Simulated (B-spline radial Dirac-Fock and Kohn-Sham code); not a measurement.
## Run log: Fm⁵⁺

ΔSCF core binding energies without Breit or QED terms, calculated with an atomic code on a B-spline grid.

Input (task.json):

```json
{"items": [{"Z": 100, "q": 5, "cfg": [[1, 0, 2], [2, 0, 2], [2, 1, 6], [3, 0, 2], [3, 1, 6], [3, 2, 10], [4, 0, 2], [4, 1, 6], [4, 2, 10], [4, 3, 14], [5, 0, 2], [5, 1, 6], [5, 2, 10], [5, 3, 9], [6, 0, 2], [6, 1, 6]], "A": 257, "rrms": 5.8852, "do": "settings", "holes": ["K", "L3", "M5"],
  "settings": [{"rel": "dirac", "method": "b88,lyp", "nuc": "fermi", "radius_factor": 1.0, "rmax": 45.0, "h": 0.3, "order": 8, "points": 10, "c_factor": 1.0, "maxit": 60, "damp": 0.5, "ndamp": 3, "tol": 1e-08}]}]}
```

Command: `python xray2_run.py task.json out`

Ground-state iterations:

```
iter   energy (Ha)        error
   1   -34847.60426091  4.81e+00
   2   -34863.82649280  1.08e+00
   3   -34876.45784796  2.50e-01
   4   -34877.08493063  6.84e-02
   5   -34877.14061933  3.96e-02
   6   -34877.15123281  4.81e-03
   7   -34877.15130993  2.78e-03
   8   -34877.15143984  2.78e-04
   9   -34877.15144100  2.98e-06
  10   -34877.15144100  1.13e-07
```

The ground state converged in 10 iterations, with total energy -34877.15144 Ha, virial ratio 1.77693 and highest orbital energy -67.74 eV. ΔSCF binding energies: K (1s) 143110.5 eV, L3 (2p3/2) 20959.9 eV, M5 (3d5/2) 4547.2 eV.
